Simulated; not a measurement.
Problem. Species: Ts14+. Configuration: [Rn] 5f13 6d4 (not the ground configuration). Method: scalar-relativistic Kohn-Sham, BLYP, spin-polarised, spherical densities, finite nucleus; open shells are filled with parallel spins first (spin-orbit coupling, left out, can overturn this in heavy ions); Fermi nuclear charge, rms radius 6.13 fm (estimated from 0.836 A^(1/3) + 0.57 fm); computed with a radial shooting solver on a logarithmic mesh with Libxc functionals. Some entries of the table are withheld. Estimate them.

orbital,occ.,eigenvalue (hartree),<r^2> (bohr^2)
1s down,1,-7994.375,0.0001192
1s up,1,-7994.375,0.0001192
2s up,1,-1673.010,0.001723
2s down,1,-1672.997,0.001723
2p up,3,-1215.388,0.001900
2p down,3,-1215.375,0.001900
3s up,1,-460.2901,0.01134
3s down,1,-460.2720,0.01134
3p up,3,-339.0001,0.01422
3p down,3,-338.9801,0.01422
3d up,5,-272.2780,0.01228
3d down,5,-272.2565,0.01228
4s up,1,-141.2170,0.05055
4s down,1,-141.1967,0.05056
4p up,3,-102.0430,0.06623
4p down,3,-102.0265,0.06623
4d up,5,-76.71460,0.07164
4d down,5,-76.69529,0.07162
4f up,7,-54.12006,0.06395
4f down,7,-54.09679,0.06393
5s up,1,-45.05995,0.1911
5s down,1,-45.00465,0.1910
5p up,3,-31.80617,0.2621
5p down,3,-31.74653,0.2620
5d up,5,-22.35324,0.3294
5d down,5,-22.29205,0.3289
6s up,1,(1),0.7152
6s down,1,(2),0.7102
5f up,7,-13.79710,0.4287
5f down,6,-13.72701,0.4263
6p up,3,(3),(4)
6p down,3,(5),(6)
6d up,4,-8.82286,1.457
6d down,0,-8.66393,1.468

Solution. 
(1) 6s up eigenvalue (hartree): -15.98886
(2) 6s down eigenvalue (hartree): -15.88810
(3) 6p up eigenvalue (hartree): -11.91527
(4) 6p up <r^2> (bohr^2): 1.036
(5) 6p down eigenvalue (hartree): -11.77028
(6) 6p down <r^2> (bohr^2): 1.031

Cost: the calculation behind this took 0.45 s of wall time on one thread (processor not recorded).
